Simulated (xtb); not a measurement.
The aim was a calculation of BrSn (SMILES [Br][Sn]), doublet, at a GFN2-xTB geometry (such geometries of metal compounds can be far from the true shape) (the spin is typed, not shown lowest), atoms displaced at random by about 0.06 Å a coordinate with GFN2-xTB run with xtb.

xtb was given this input:
```
$ xtb mol.xyz --gfn 2 --chrg 0 --uhf 1 --hess --json

# file mol.xyz
2

Sn    -0.02436515     0.01163517    -1.07201376
Br     0.01177471     0.01260531     1.55541563
```

It wrote (shortened):

```
   ID    Z sym.   atoms
    1   50 Sn     1
    2   35 Br     2

           -------------------------------------------------
          |                Calculation Setup                |
           -------------------------------------------------

           -------------------------------------------------
          |                 G F N 2 - x T B                 |
           -------------------------------------------------

          ...................................................
          :                      SETUP                      :
          :.................................................:
          :  # basis functions                  20          :
          :  # atomic orbitals                  18          :
          :  # shells                            6          :
          :  # electrons                        11          :
          :  max. iterations                   250          :
          :  Hamiltonian                  GFN2-xTB          :
          :  restarted?                      false          :
          :  GBSA solvation                  false          :
          :  PC potential                    false          :
          :  electronic temp.          300.0000000     K    :
          :  accuracy                    1.0000000          :
          :  -> integral cutoff          0.2500000E+02      :
          :  -> integral neglect         0.1000000E-07      :
          :  -> SCF convergence          0.1000000E-05 Eh   :
          :  -> wf. convergence          0.1000000E-03 e    :
          :  Broyden damping             0.4000000          :
          :  net charge                          0          :
          :  unpaired electrons                  1          :
          ...................................................

 iter      E             dE          RMSdq      gap      omega  full diag
   1     -5.2523260 -0.525233E+01  0.593E+01    0.00       0.0  T
   2     -5.7581927 -0.505867E+00  0.639E+01    0.00       1.0  T
   3     -6.0914249 -0.333232E+00  0.283E+01    0.00       1.0  T
   4     -6.1464930 -0.550681E-01  0.163E+01    0.00       1.0  T
   5     -6.1446730  0.182002E-02  0.167E+01    0.00       1.0  T
   6     -6.1981144 -0.534414E-01  0.138E+01    0.00       1.0  T
   7     -6.2138704 -0.157560E-01  0.277E+00    0.00       1.0  T
   8     -6.2206202 -0.674985E-02  0.613E+00    0.00       1.0  T
   9     -6.2206817 -0.615159E-04  0.120E+00    0.00       1.0  T
[...]
         :: total energy              -6.220028337789 Eh    ::
[...]

    mode    ω/cm⁻¹     T·S(HO)/kcal·mol⁻¹    T·S(FR)/kcal·mol⁻¹   T·S(vib)
   ------------------------------------------------------------------------
       1    201.51    -0.63186 ( 99.62%)    -0.64353 (  0.38%)    -0.63191
   ------------------------------------------------------------------------

   temp. (K)  partition function   enthalpy   heat capacity  entropy
                                   cal/mol     cal/K/mol   cal/K/mol   J/K/mol
 298.15  VIB   1.61                  350.392      1.835      2.119
         ROT  0.405E+04              592.502      1.987     18.496
         INT  0.652E+04              942.894      3.822     20.616
         TR   0.271E+28             1481.254      4.968     41.744
         TOT                        2424.1480     8.7900    62.3601   260.9145

       T/K    H(0)-H(T)+PV         H(T)/Eh          T*S/Eh         G(T)/Eh
   ------------------------------------------------------------------------
    298.15    0.386313E-02    0.432219E-02    0.296293E-01   -0.253071E-01
   ------------------------------------------------------------------------

         :::::::::::::::::::::::::::::::::::::::::::::::::::::
         ::                  THERMODYNAMIC                  ::
         :::::::::::::::::::::::::::::::::::::::::::::::::::::
         :: total free energy          -6.245335416797 Eh   ::
         ::.................................................::
         :: total energy               -6.220028337789 Eh   ::
         :: zero point energy           0.000459067999 Eh   ::
         :: G(RRHO) w/o ZPVE           -0.025766147007 Eh   ::
         :: G(RRHO) contrib.           -0.025307079008 Eh   ::
         :::::::::::::::::::::::::::::::::::::::::::::::::::::

           -------------------------------------------------
          | TOTAL ENERGY               -6.220028337789 Eh   |
          | TOTAL ENTHALPY             -6.215706144085 Eh   |
          | TOTAL FREE ENERGY          -6.245335416797 Eh   |
          | GRADIENT NORM               0.024532049757 Eh/α |
          | HOMO-LUMO GAP               0.000000000007 eV   |
           -------------------------------------------------
########################################################################
[WARNING] Runtime exception occurred
-1- hessian_numhess: Hessian on incompletely optimized geometry!
########################################################################

normal termination of xtb
```

### Question
What went wrong, and how is it mended?

### Answer
--hess was run on a geometry that wasn't optimised. The run ends without an error, but with the wrong result: -6.22003 Eh against -6.22182 Eh for the correct input (1.13 kcal/mol). Signs: gradient norm 0.025 Eh/bohr in place of 0.000 Eh/bohr. Mend: use --ohess.
```diff
-$ xtb mol.xyz --gfn 2 --chrg 0 --uhf 1 --hess --json
+$ xtb mol.xyz --gfn 2 --chrg 0 --uhf 1 --ohess --json
```
